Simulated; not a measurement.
Values are calculated unless marked as measured or tabulated.
The seaborgium ion Sg4+, 102 electrons, occupied as [Rn] 5f14 6d2.

Code: a radial shooting solver on a logarithmic mesh with Libxc functionals. Model: scalar-relativistic Kohn-Sham, B86b exchange with PBE correlation, spin-polarised, spherical densities, point nucleus; open shells are filled with parallel spins first (spin-orbit coupling, left out, can overturn this in heavy ions).

Energy parts (hartree):
part                        energy
total                  -40533.3983
kinetic                 51910.1963
electron-nucleus      -106351.0890
Hartree                 14523.8229
exchange-correlation     -616.3285

Orbitals (lengths in bohr, moments of r in powers of bohr; <r^-3> diverges for s and p1/2; r(90%) holds 90 % of the orbital's charge):
\begin{tabular}{lrrrrr}
orbital & occ. & eigenvalue (hartree) & r(90%) & <r^-3> & <r^2> \\ \hline
1s down & 1 & -6122.002 & 0.0204 & - & 0.0001685 \\
1s up & 1 & -6122.002 & 0.0204 & - & 0.0001685 \\
2s up & 1 & -1214.755 & 0.0716 & - & 0.002473 \\
2s down & 1 & -1214.752 & 0.0716 & - & 0.002473 \\
2p up & 3 & -942.2571 & 0.0734 & 89440 & 0.002455 \\
2p down & 3 & -942.2552 & 0.0734 & 89440 & 0.002455 \\
3s up & 1 & -321.2117 & 0.174 & - & 0.01599 \\
3s down & 1 & -321.2111 & 0.174 & - & 0.01599 \\
3p up & 3 & -247.9814 & 0.189 & 22990 & 0.01854 \\
3p down & 3 & -247.9808 & 0.189 & 22990 & 0.01854 \\
3d up & 5 & -199.1743 & 0.179 & 2178 & 0.01569 \\
3d down & 5 & -199.1730 & 0.179 & 2178 & 0.01569 \\
4s up & 1 & -89.71127 & 0.361 & - & 0.07188 \\
4s down & 1 & -89.70971 & 0.361 & - & 0.07188 \\
4p up & 3 & -66.00747 & 0.403 & 6501 & 0.08872 \\
4p down & 3 & -66.00610 & 0.403 & 6501 & 0.08872 \\
4d up & 5 & -47.40591 & 0.425 & 576.1 & 0.09569 \\
4d down & 5 & -47.40424 & 0.425 & 576.1 & 0.09569 \\
4f up & 7 & -29.34612 & 0.421 & 134.5 & 0.08820 \\
4f down & 7 & -29.34457 & 0.421 & 134.5 & 0.08819 \\
5s up & 1 & -22.89957 & 0.710 & - & 0.2847 \\
5s down & 1 & -22.89566 & 0.710 & - & 0.2847 \\
5p up & 3 & -15.17475 & 0.821 & 1765 & 0.3768 \\
5p down & 3 & -15.17153 & 0.821 & 1765 & 0.3768 \\
5d up & 5 & -8.60584 & 0.957 & 134.4 & 0.4965 \\
5d down & 5 & -8.60273 & 0.956 & 134.4 & 0.4961 \\
6s up & 1 & -4.86079 & 1.52 & - & 1.290 \\
6s down & 1 & -4.83912 & 1.51 & - & 1.279 \\
6p up & 3 & -2.97330 & 1.93 & 301.5 & 2.033 \\
6p down & 3 & -2.92989 & 1.92 & 307.7 & 2.010 \\
5f up & 7 & -2.59544 & 1.33 & 19.78 & 0.8731 \\
5f down & 7 & -2.58473 & 1.32 & 19.93 & 0.8622 \\
6d up & 2 & -1.50398 & 2.75 & 13.66 & 3.996 \\
6d down & 0 & -1.44223 & 2.76 & 13.89 & 3.990 \\
\end{tabular}

The highest occupied level is 6d up at -40.925 eV. The density falls to 0.001 e/bohr^3 at r = 3.36 bohr. For comparison, the ionisation energy in NIST's Atomic Spectra Database is 47.2 eV (semi-empirical). In exact Kohn-Sham theory the highest level is minus the ionisation energy, but local and semilocal functionals leave it too shallow, through self-interaction and a potential that decays too fast; potentials with the right tail come closer. Spin moment in Bohr magnetons: 2. Summed over all electrons, <r^2> = 45.82 bohr^2, which gives a Langevin (diamagnetic) susceptibility term of -36.3 x 10^-6 cm^3/mol.

Run time: the run behind this needed 0.52 s of wall time on one thread (processor not recorded).
